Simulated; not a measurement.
## Abstraction of F: GeF4 + C2H2F3 → GeF3 + C2H2F4

Species: GeF4 (tetrafluorogermane) `[F][Ge]([F])([F])[F]`, singlet; C2H2F3 `[CH2]C(F)(F)F`, doublet; GeF3 `[F][Ge]([F])[F]`, doublet; C2H2F4 (norflurane) `FCC(F)(F)F`, singlet. A radical takes F: the energy is the difference in strength between the Ge–F bond broken and the C–F bond made.

Shapes, held fixed at every level: PBE0-D4/def2-TZVP. Programs: an electronic-structure code. The zero-point and thermal change to 298 K, harmonic and unscaled (PBE0-D4/def2-TZVP), is +10.2 kJ/mol.

| level | kind | ΔH(298 K) (kJ/mol) | less CCSD(T)/def2-TZVPP | core time (sum over the molecules) |
| --- | --- | --- | --- | --- |
| HF/def2-TZVPP | Hartree–Fock | +110.4 | +23.9 | – |
| PBE-D4/def2-TZVPP | GGA | +44.9 | -41.6 | 27 s |
| PBE0-D4/def2-TZVPP | global hybrid | +62.4 | -24.1 | 32 s |
| r2SCAN0-D4/def2-TZVPP | global hybrid | +83.9 | -2.6 | 58 s |
| wB97M-V/def2-TZVPP | range-separated hybrid | +60.7 | -25.8 | 1.9 min |
| B2PLYP/def2-TZVPP | double hybrid | +72.7 | -13.8 | 54 s |
| CCSD(T)/def2-SVP | coupled cluster or CI | +77.4 | -9.1 | 90 s |
| CCSD(T)/def2-TZVPP | coupled cluster or CI | +86.5 | 0.0 | 34 min |

The highest level, CCSD(T)/def2-TZVPP, gives ΔH(298 K) = +86.5 kJ/mol; the levels span +44.9 to +110.4. The column of differences is taken from that level and isn't an error. No measured value is set beside it here. Open shells run unrestricted. Relativity is left out for Ge. Outer-core shells of Ge are correlated, in sets that cover them unevenly. Core time is wall time times threads, on shared x86 and Arm servers, and rough.

Cost: 32 timed runs behind this (inputs of 4 to 8 atoms) took 0.7 s to 5.7 min of wall time each (median 5.1 s), on 2 to 4 threads of Intel Xeon 6975P-C (where recorded). Among them: PBE-D4/def2-TZVPP single point (4 runs), 0.7 to 3.3 s each; r2SCAN0-D4/def2-TZVPP single point (4 runs), 1.2 to 7 s each; wB97M-V/def2-TZVPP single point (4 runs), 2.5 to 13 s each; CCSD(T)/def2-TZVPP single point (4 runs), 6 s to 5.7 min each. Each time covers all that its run computed. Some hosts were shared, and the program was a development build.
